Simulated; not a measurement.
The geometry has Ih symmetry (within 0.05 Å) and had no frequency check at the DFT level, so a distortion to lower symmetry isn't ruled out.

Species: perfluorododecahedrane C20F20 (charge 0, multiplicity 1).

Calculation: the program with PBE-D3(BJ)/def2-SVP. No frequencies were computed at this level.

Input:
```yaml
crystal:
  periodic: [false, false, false]
  atoms:
    - { symbol: F, position_ang: [0.291659, 3.51313, 0.003796] }
    - { symbol: C, position_ang: [0.180433, 2.173603, 0.002349] }
    - { symbol: C, position_ang: [1.012384, 1.546012, 1.158466] }
    - { symbol: F, position_ang: [1.636357, 2.4988, 1.872376] }
    - { symbol: C, position_ang: [2.040026, 0.559578, 0.531068] }
    - { symbol: F, position_ang: [3.297309, 0.904443, 0.858319] }
    - { symbol: C, position_ang: [1.843198, 0.577601, -1.012825] }
    - { symbol: F, position_ang: [2.979216, 0.933569, -1.636969] }
    - { symbol: C, position_ang: [0.6939, 1.575151, -1.339563] }
    - { symbol: F, position_ang: [1.121535, 2.545879, -2.16514] }
    - { symbol: C, position_ang: [-0.472009, 0.77088, -1.984953] }
    - { symbol: F, position_ang: [-0.762896, 1.245974, -3.208253] }
    - { symbol: C, position_ang: [-1.706032, 0.872382, -1.041779] }
    - { symbol: F, position_ang: [-2.757469, 1.410013, -1.683769] }
    - { symbol: C, position_ang: [-1.302811, 1.739181, 0.186557] }
    - { symbol: F, position_ang: [-2.105757, 2.811041, 0.301531] }
    - { symbol: C, position_ang: [-1.387544, 0.843002, 1.456351] }
    - { symbol: F, position_ang: [-2.2427, 1.362556, 2.353885] }
    - { symbol: C, position_ang: [0.043376, 0.723668, 2.057099] }
    - { symbol: F, position_ang: [0.070002, 1.16965, 3.324837] }
    - { symbol: C, position_ang: [0.471941, -0.770921, 1.984957] }
    - { symbol: F, position_ang: [0.762796, -1.246029, 3.20825] }
    - { symbol: C, position_ang: [1.706053, -0.872268, 1.041858] }
    - { symbol: F, position_ang: [2.757494, -1.409848, 1.683919] }
    - { symbol: C, position_ang: [1.302793, -1.739255, -0.186288] }
    - { symbol: F, position_ang: [2.105683, -2.811095, -0.301145] }
    - { symbol: C, position_ang: [1.387672, -0.84322, -1.456119] }
    - { symbol: F, position_ang: [2.242919, -1.362883, -2.353498] }
    - { symbol: C, position_ang: [-0.043138, -0.723643, -2.057097] }
    - { symbol: F, position_ang: [-0.069767, -1.169601, -3.32486] }
    - { symbol: C, position_ang: [-1.012415, -1.545848, -1.158641] }
    - { symbol: F, position_ang: [-1.636312, -2.498573, -1.872695] }
    - { symbol: C, position_ang: [-2.04006, -0.559506, -0.531125] }
    - { symbol: F, position_ang: [-3.297354, -0.904263, -0.858423] }
    - { symbol: C, position_ang: [-1.843249, -0.57766, 1.012765] }
    - { symbol: F, position_ang: [-2.979216, -0.933683, 1.636946] }
    - { symbol: C, position_ang: [-0.693936, -1.575157, 1.339521] }
    - { symbol: F, position_ang: [-1.121656, -2.545929, 2.165034] }
    - { symbol: C, position_ang: [-0.180539, -2.173586, -0.002536] }
    - { symbol: F, position_ang: [-0.291786, -3.513144, -0.004109] }
basis:
  gaussian: { orbitals: def2-svp }
hamiltonian:
  xc: pbe
  dispersion: d3bj
relax:
  max_steps: 150
  f_tol: 0.02
scf:
  lower_state_search: "off"
```

Output:

```
Functional definition: PBE
these checks for a lower state are left out or cut short: stability, starts, cluster_reference, orbital_swaps, neighbouring_geometries, increment
6120 factors; their error is unknown
mean field evaluation 1: about -74932.7073 eV, gradient 7.0e1 eV
mean field evaluation 2: about -74935.6690 eV, gradient 5.9e1 eV
mean field evaluation 4: about -74941.0647 eV, gradient 1.5e0 eV
mean field evaluation 8: about -74941.0991 eV, gradient 2.2e-2 eV
mean field evaluation 16: about -74940.5225 eV, gradient 2.7e-4 eV
mean field -74940.52252861 eV, -2754.0134064159 hartree, gradient 4.9e-6 eV, S^2 0.000000; 0 other end points of the search recorded, 0 dependent functions left out
reference -74940.52255091 eV, -2754.0134072353 hartree; 150, 150 occupied and 410, 410 virtual orbitals, 6120 factors
relax step   1: F+E_penalty+E_count = -74942.55502373 eV  Δ(F+E_penalty+E_count) = +0.000e0 eV  max|allowed force component| = 5.970e-1 eV/Å  Δτ_max = 0.0000 Å  (18 SCF iters, accepted)
these checks for a lower state are left out or cut short: stability, starts, cluster_reference, orbital_swaps, neighbouring_geometries, increment
6120 factors; their error is unknown
mean field -74940.63174920 eV, -2754.0174201986 hartree, gradient 1.9e-6 eV, S^2 0.000000; 0 other end points of the search recorded, 0 dependent functions left out
reference -74940.63177144 eV, -2754.0174210157 hartree; 150, 150 occupied and 410, 410 virtual orbitals, 6120 factors
relax step   2: F+E_penalty+E_count = -74942.64921286 eV  Δ(F+E_penalty+E_count) = -9.419e-2 eV  max|allowed force component| = 2.287e-1 eV/Å  Δτ_max = 0.0156 Å  (21 SCF iters, accepted)
these checks for a lower state are left out or cut short: stability, starts, cluster_reference, orbital_swaps, neighbouring_geometries, increment
6120 factors; their error is unknown
mean field evaluation 32: about -74941.2120 eV, gradient 8.9e-3 eV
mean field -74940.65448786 eV, -2754.0182558289 hartree, gradient 1.9e-6 eV, S^2 0.000000; 0 other end points of the search recorded, 0 dependent functions left out
reference -74940.65451004 eV, -2754.0182566440 hartree; 150, 150 occupied and 410, 410 virtual orbitals, 6120 factors
relax step   3: F+E_penalty+E_count = -74942.66439747 eV  Δ(F+E_penalty+E_count) = -1.518e-2 eV  max|allowed force component| = 2.195e-2 eV/Å  Δτ_max = 0.0088 Å  (21 SCF iters, accepted)
these checks for a lower state are left out or cut short: stability, starts, cluster_reference, orbital_swaps, neighbouring_geometries, increment
6120 factors; their error is unknown
mean field -74940.65485322 eV, -2754.0182692556 hartree, gradient 1.9e-6 eV, S^2 0.000000; 0 other end points of the search recorded, 0 dependent functions left out
reference -74940.65487541 eV, -2754.0182700711 hartree; 150, 150 occupied and 410, 410 virtual orbitals, 6120 factors
relax step   4: F+E_penalty+E_count = -74942.66448573 eV  Δ(F+E_penalty+E_count) = -8.826e-5 eV  max|allowed force component| = 3.616e-3 eV/Å  Δτ_max = 0.0004 Å  (22 SCF iters, accepted)
Total energy: -74942.66450792 eV, -2754.0921227036 hartree
Atom 0 at     0.293652     3.537371     0.003901 Å, force    -0.000076    -0.001100     0.000007 eV/Å
Atom 1 at     0.181388     2.185161     0.002395 Å, force     0.000753     0.002630     0.000461 eV/Å
Atom 2 at     1.017814     1.554098     1.164751 Å, force     0.001047     0.002735     0.001002 eV/Å
Atom 3 at     1.647647     2.515822     1.885505 Å, force    -0.000579    -0.000832    -0.000665 eV/Å
Atom 4 at     2.050900     0.562527     0.533914 Å, force     0.003474     0.000792     0.001073 eV/Å
Atom 5 at     3.320081     0.910644     0.864320 Å, force    -0.001354    -0.000384    -0.000340 eV/Å
Atom 6 at     1.853070     0.580742    -1.018164 Å, force     0.002553     0.000100    -0.001917 eV/Å
Atom 7 at     2.999790     0.940087    -1.648242 Å, force    -0.001054    -0.000334     0.000563 eV/Å
Atom 8 at     0.697652     1.583505    -1.346662 Å, force     0.001135     0.002777    -0.002069 eV/Å
Atom 9 at     1.129391     2.563439    -2.180030 Å, force    -0.000477    -0.001023     0.000890 eV/Å
Atom 10 at    -0.474427     0.775017    -1.995511 Å, force    -0.001491     0.001066    -0.002366 eV/Å
Atom 11 at    -0.768051     1.254612    -3.230363 Å, force     0.000253    -0.000402     0.001077 eV/Å
Atom 12 at    -1.715177     0.876972    -1.047318 Å, force    -0.001835     0.001173    -0.002206 eV/Å
Atom 13 at    -2.776544     1.419662    -1.695452 Å, force     0.000937    -0.000491     0.000556 eV/Å
Atom 14 at    -1.309753     1.748458     0.187411 Å, force    -0.002213     0.003019     0.000552 eV/Å
Atom 15 at    -2.120290     2.830473     0.303395 Å, force     0.000899    -0.001166    -0.000139 eV/Å
Atom 16 at    -1.394977     0.847643     1.464016 Å, force    -0.002257     0.000443     0.001831 eV/Å
Atom 17 at    -2.258233     1.372157     2.369973 Å, force     0.000728    -0.000468    -0.000773 eV/Å
Atom 18 at     0.043500     0.727477     2.067987 Å, force     0.000091     0.001227     0.003604 eV/Å
Atom 19 at     0.070417     1.177674     3.347744 Å, force    -0.000034    -0.000505    -0.001396 eV/Å
Atom 20 at     0.474439    -0.775014     1.995517 Å, force     0.001199    -0.001262     0.002311 eV/Å
Atom 21 at     0.768047    -1.254613     3.230371 Å, force    -0.000212     0.000405    -0.001062 eV/Å
Atom 22 at     1.715186    -0.876976     1.047330 Å, force     0.001844    -0.001003     0.001945 eV/Å
Atom 23 at     2.776558    -1.419655     1.695458 Å, force    -0.000922     0.000441    -0.000536 eV/Å
Atom 24 at     1.309762    -1.748461    -0.187411 Å, force     0.002174    -0.002944    -0.000295 eV/Å
Atom 25 at     2.120288    -2.830482    -0.303396 Å, force    -0.000849     0.001154     0.000126 eV/Å
Atom 26 at     1.394983    -0.847642    -1.464013 Å, force     0.002162    -0.000519    -0.001802 eV/Å
Atom 27 at     2.258240    -1.372145    -2.369975 Å, force    -0.000724     0.000432     0.000771 eV/Å
Atom 28 at    -0.043501    -0.727481    -2.067983 Å, force     0.000164    -0.001081    -0.003616 eV/Å
Atom 29 at    -0.070416    -1.177673    -3.347741 Å, force     0.000022     0.000491     0.001393 eV/Å
Atom 30 at    -1.017808    -1.554098    -1.164747 Å, force    -0.001164    -0.002678    -0.000871 eV/Å
Atom 31 at    -1.647635    -2.515833    -1.885491 Å, force     0.000545     0.000831     0.000633 eV/Å
Atom 32 at    -2.050902    -0.562525    -0.533913 Å, force    -0.003313    -0.000937    -0.000888 eV/Å
Atom 33 at    -3.320081    -0.910639    -0.864323 Å, force     0.001318     0.000368     0.000347 eV/Å
Atom 34 at    -1.853069    -0.580745     1.018176 Å, force    -0.002487    -0.000033     0.001644 eV/Å
Atom 35 at    -2.999783    -0.940091     1.648260 Å, force     0.000989     0.000326    -0.000553 eV/Å
Atom 36 at    -0.697646    -1.583506     1.346657 Å, force    -0.001071    -0.002628     0.002468 eV/Å
Atom 37 at    -1.129377    -2.563446     2.180026 Å, force     0.000468     0.001064    -0.000898 eV/Å
Atom 38 at    -0.181382    -2.185152    -0.002383 Å, force    -0.000752    -0.002873    -0.000862 eV/Å
Atom 39 at    -0.293651    -3.537366    -0.003891 Å, force     0.000106     0.001186    -0.000004 eV/Å
Dipole moment:    -0.000001    -0.000000    -0.000000 e Å
Checks for a lower state left out: stability, starts, cluster_reference, orbital_swaps, neighbouring_geometries, increment
```

Cost: about 7 core-minutes (a rough figure).
